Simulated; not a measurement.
## Reading a saddle point

A first-order saddle point of C$_{2}$H$_{7}$GaO, closed shell, PBE0-D4/def2-TZVP, with one imaginary mode of 1381i cm⁻¹:

```
11
angstrom
Ga -1.2801 -0.6368 0.4102
O 0.4363 -0.0648 1.2832
C 1.7370 -0.0746 0.7462
H -0.3012 -1.2207 1.5993
C -1.6785 0.3990 -1.2256
H 2.4751 0.0723 1.5411
H 1.8551 0.7323 0.0134
H 1.9696 -1.0228 0.2415
H -0.9179 0.1868 -1.9833
H -2.6607 0.1639 -1.6376
H -1.6347 1.4655 -0.9883
```

Computed with an electronic-structure code (basis: def2-TZVPP and def2-QZVPP); correlated methods freeze the cores. Filled d shells of the heavier atoms are correlated. The def2 sets are not built for correlating such inner shells, so the correlated values are less sure here. Extrapolation: Hartree–Fock as exp(−7.88 √X), correlation as X^−2.97.

(1) Which contacts change along the imaginary mode, and what lies on either side? (Judge from chemistry; the calculation decides.)

(2) Which side is lower, and how far does the saddle lie above each? (To be estimated.)

The T1 diagnostic stays at or below 0.017. The restricted Hartree–Fock reference is unstable towards an unrestricted one at one or more of these structures.

## Answers

(1) The calculation gives: The step is C₂H₇GaO ([CH3][O][GaH][CH3]) → CH₃Ga ([CH3][Ga]) + CH₄O ([CH3][OH]), with the molecules in contact on both sides. Shortening one way: O2–H4; lengthening the same way: Ga1–O2, Ga1–H4.
| pair | one side (Å) | saddle (Å) | other side (Å) |
| --- | --- | --- | --- |
| O2–H4 | 2.78 | 1.41 | 0.96 |
| Ga1–O2 | 1.79 | 2.01 | 2.39 |
| Ga1–H4 | 1.56 | 1.65 | 2.87 |

(2) The calculation gives: The side with Ga1–O2, Ga1–H4 short is lower by 23.16 kcal/mol; the saddle lies 57.67 kcal/mol above it and 34.50 kcal/mol above the other (CCSD(T) at an estimated basis limit (MP2 extrapolated from triple and quadruple zeta, plus CCSD(T) − MP2 in triple zeta); electronic energies).

Labels in which every atom is bracketed show which atoms are joined, not bond orders.

For scale, one of the runs: CCSD(T)/def2-TZVPP, 239 basis functions, launched by `dft run in.yaml --threads 4 --pin off --events-out ev --progress --plain --max-ram 9574MiB`. Time: 46 s of wall clock on 4 CPU threads of an Intel Xeon 6975P-C; the host was shared. Peak host memory: 5.1 GiB.
